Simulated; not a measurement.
Results of a calculation; reference values are marked as such.
Lu2+, 69 electrons, occupied as [Kr] 4d10 4f14 5s1.75 5p6 6s1 7s0.25 (fractional occupations, a model configuration). Code: a radial shooting solver on a logarithmic mesh with Libxc functionals. Model: non-relativistic Kohn-Sham, r2SCAN, spin-unpolarised, spherical densities, point nucleus; meta-GGA in the generalised Kohn-Sham scheme; relativity is left out, which matters for an element this heavy.

Normalised radial functions P(r) = r R(r), r in bohr:

```
   r/bohr * 4p, o 4d, + 5p (the largest magnitude, 1.49, reaches the edge; | marks zero, & curves that meet)
   0.0016                             &
 0.002221                             &
 0.003083                             &
 0.004246                             &*
 0.005894                             &*
 0.008182                             o+*
  0.01136                             o+ *
  0.01577                             o +  *
  0.02171                             |o +   *
  0.03014                             | o+      *
  0.04185                             |   &      *
  0.05809                             |   +  o  *
  0.08064                             |+ *        o
    0.111                     *    +  |              o
   0.1542             *         +     |             o
    0.214                  *       +  |   o
   0.2971                o            |   +    *
   0.4091    o                        |        +                *
   0.5679   o                         |   +                      *
   0.7884             o      +        |              *
    1.094            +          o     |   *
    1.519             +              o|*
    2.092                    +        &
    2.904                          +  &
    4.032                            +&
    5.597                             &
     7.77                             &
     10.7                             &
    14.85                             &
    20.62                             &
```

4p: eigenvalue -360.90 eV, 2 radial nodes at r = 0.0889, 0.262 bohr, <r> = 0.527 bohr, 90 % of the charge inside 0.765 bohr. 4d: eigenvalue -217.53 eV, 1 radial node at r = 0.234 bohr, <r> = 0.550 bohr, 90 % of the charge inside 0.826 bohr. 5p: eigenvalue -50.565 eV, 3 radial nodes at r = 0.0881, 0.253, 0.632 bohr, <r> = 1.41 bohr, 90 % of the charge inside 2.06 bohr.

Time and hardware: the run behind this took 0.18 s on one thread (processor not recorded).
